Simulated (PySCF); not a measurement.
A species of formula C4H13NOSi2 has this rotational fingerprint, computed with PBE0-D3(BJ)/def2-SVP geometry optimisation, gas phase (PySCF 2.14.0):

| Property | Result |
| --- | --- |
| Rotational constants | A = 1890, B = 959.9, C = 712.8 MHz |
| Dipole components | \|μa\| = 0.57 D, \|μb\| = 1.05 D, \|μc\| = 0.19 D |
| Inertial defect | -84.86 u·Å² |
| κ | -0.58 |

Question: Which candidate fits, each taken in the one conformer that was computed?
A. `[CH3:1][O:2][CH2:3][Si@H:4]1[CH2:5][CH2:6][SiH2:7][NH:8]1` with C1–O2–C3–Si4 180°, O2–C3–Si4–C5 -46°, C3–Si4–C5–C6 145°, Si4–C5–C6–Si7 -34°, C5–C6–Si7–N8 29°, C6–Si7–N8–Si4 -12°
B. `[CH3:1][O:2][SiH2:3][N:4]([SiH3:5])[CH:6]1[CH2:7][CH2:8]1` with C1–O2–Si3–N4 162°, O2–Si3–N4–Si5 104°, Si3–N4–C6–C7 -133°

Answer: B. It is CO[SiH2]N([SiH3])C1CC1, an asymmetric top, point group C1. The candidates at the same level (rigid rotor, commonest isotopes):

```csv
SMILES,A (MHz),B (MHz),C (MHz),μa (D),μb (D),μc (D),Δ (u·Å²),point group,rotor
COC[Si@H]1CC[SiH2]N1,2509,790.0,770.9,1.47,0.12,0.53,-185.66,C1,near-prolate asymmetric top
CO[SiH2]N([SiH3])C1CC1,1890,959.9,712.8,0.57,1.05,0.19,-84.86,C1,asymmetric top
```

`COC[Si@H]1CC[SiH2]N1` has A 33 % too high. No structure here is proved a minimum.

Cost: of two timed runs behind this (PBE0-D3(BJ)/def2-SVP geometry optimisation; inputs of 21 atoms), the shorter needed 2.2 min of wall time and the longer 11 min, on one thread of Intel Xeon Platinum 8488C (where recorded). Some hosts were shared, so the times are rough.
